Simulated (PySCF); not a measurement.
One ligand changed at a time: L-Au-X. Gas-phase values, no solvent. One relaxed conformer stands for each flexible species; it need not be the lowest. Multiplicities are imposed; where one is given, others were not computed.

The dipole moment from two functionals at the same geometries (PBE-D3(BJ)/def2-SVP), both in PySCF: PBE-D3(BJ)/def2-TZVP and TPSSh-D3(BJ)/def2-TZVP. 

```json
[
 {"species": "L = CO, X = H", "TPSSh-D3(BJ)/def2-TZVP (D)": "2.32"},
 {"species": "L = CO, X = CN ([Au(CO)(CN)])", "TPSSh-D3(BJ)/def2-TZVP (D)": "6.30"},
 {"species": "L = CNH, X = CH3", "TPSSh-D3(BJ)/def2-TZVP (D)": "5.67"},
 {"species": "L = CNH, X = H ([Au(CNH)(H)])", "TPSSh-D3(BJ)/def2-TZVP (D)": "6.27"}
]
```

**Question.** What does PBE-D3(BJ)/def2-TZVP give for each?

**Answer.** 
- L = CO, X = H: 2.17
- L = CO, X = CN ([Au(CO)(CN)]): 6.04
- L = CNH, X = CH3: 5.42
- L = CNH, X = H ([Au(CNH)(H)]): 6.06
Over these rows, drawn at random from the members with no instability flagged (it was tested for open shells, ions and some series alone), PBE minus TPSSh-D3(BJ): mean -0.21 D, from -0.25 D to -0.15 D.
